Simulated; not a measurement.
The lawrencium anion Lr- inside a hard spherical wall (all orbitals vanish at R), configuration held at [Rn] 5f14 7s2 7p2 and not refilled when levels cross. Method: scalar-relativistic Kohn-Sham, LDA (Slater exchange, Perdew-Wang correlation), spin-polarised, spherical densities, point nucleus; open shells are filled with parallel spins first (spin-orbit coupling, left out, can overturn this in heavy ions); computed with a radial shooting solver on a logarithmic mesh with Libxc functionals. Eigenvalues in eV for spin up, with the zero of energy where the potential of the charges vanishes at infinity; a dash marks a level that is unbound or too diffuse for the functional's potential to be trusted. A positive occupied level is held by the wall or, in an anion where self-interaction has pushed it up, behind a barrier. The pressure on the wall is -dE/dV.

R (bohr)  E (hartree)  kinetic (hartree)    e(6p)    e(5f)   e(7s)  e(6d, empty)   e(7p)  e(6f, empty)  pressure (GPa)
15        -37531.1693          47008.579  -28.485  -10.329  -2.989         0.682   1.178         3.888          0.0159
12        -37531.1602          47008.608  -27.947   -9.788  -2.548         1.149   1.599         5.363          0.0894
8         -37531.0819          47008.882  -25.866   -7.678  -1.002         2.913   3.613        10.189            1.94
6         -37530.8305          47009.811  -22.603   -4.307   1.696         5.851   7.813        17.015            16.7
5         -37530.4052          47011.308  -19.386   -0.897   5.196         9.144  13.442        24.167            62.4
4         -37529.1821          47015.498  -13.783    5.302  13.738        15.877  26.982        38.030             306
2.5       -37516.8327          47058.000   16.146   37.590  83.316        57.748  122.94        110.41            9020
1.5       -37412.4464          47391.826   197.36   168.75  500.19        295.87  613.24        414.80          334000

Time and hardware: 8 timed runs behind this took 0.37 to 0.44 s of wall time each (median 0.42 s), on one thread (processor not recorded).
